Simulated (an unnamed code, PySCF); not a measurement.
Species: thallium atom, Tl, net charge 0, doublet state.

Wanted: electron affinity (to the triplet state of charge -1; a negative value means that the extra electron is unbound and the number depends on the basis; each state is the SCF solution reached for its spin), in eV. Correlated levels leave the core frozen; radicals and triplets are spin-unrestricted; no spin-orbit term is included. Frozen are the shells of the preceding noble gas and the d and f shells that filled before the atom's block. Past Kr the def2 sets carry scalar-relativistic core potentials. Anions need diffuse functions: plain sets have none, and the def2-D sets add few, on some elements no p functions. Basis-set limits of correlation are two-point, X^-3; Hartree-Fock from the larger set. The bracket is a focal-point correction in the basis named.

```
level                                                        program  electron affinity (eV)
-----------------------------------------------------------  -------  ----------------------
HF/def2-QZVPPD                                               unnamed                   -0.05
B3LYP/def2-TZVPD                                             unnamed              (withheld)
M06-2X/def2-TZVPD                                              PySCF                    0.09
RI-MP2/def2-QZVPPD                                           unnamed                    0.20
SCS-MP2/def2-SVPD                                            unnamed              (withheld)
SCS-MP2/def2-TZVPPD                                          unnamed                    0.04
SCS-MP2/def2-QZVPPD                                          unnamed              (withheld)
CCSD(T)/def2-TZVPPD                                          unnamed                    0.17
RI-MP2/CBS(def2-TZVPPD,def2-QZVPPD)+[CCSD(T)-MP2]/def2-SVPD  unnamed                    0.26
```

Some entries are withheld; supply them.


- B3LYP/def2-TZVPD, electron affinity (eV): 0.27
- SCS-MP2/def2-SVPD, electron affinity (eV): -0.15
- SCS-MP2/def2-QZVPPD, electron affinity (eV): 0.11

The unnamed code is an electronic-structure program.
